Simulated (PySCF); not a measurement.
Ga2(mu-OMe)2(H)4 (C2H10Ga2O2), SMILES C[O][GaH2].C[O][GaH2] (of the two monomers; the molecule is their bridged dimer), neutral, multiplicity 1.

Coordinates come from a PBE-D3(BJ)/def2-SVP optimisation. The isomer is the one that the SMILES or the coordinates give; other isomers of the formula were not compared.

Method: r2SCAN/def2-TZVP (PySCF).

The molecule is in vacuum.

| Property | Result |
|---|---|
| total energy | -4082.39384 hartree |
| highest occupied level | -6.63 eV |
| lowest empty level | -0.91 eV |
| orbital gap | 5.72 eV |
| dipole moment | 0.019 e·Å |
| quadrupole, principal values (traceless, Buckingham form, about the centre of nuclear charge) | -7.92, -5.89, 13.80 D·Å |
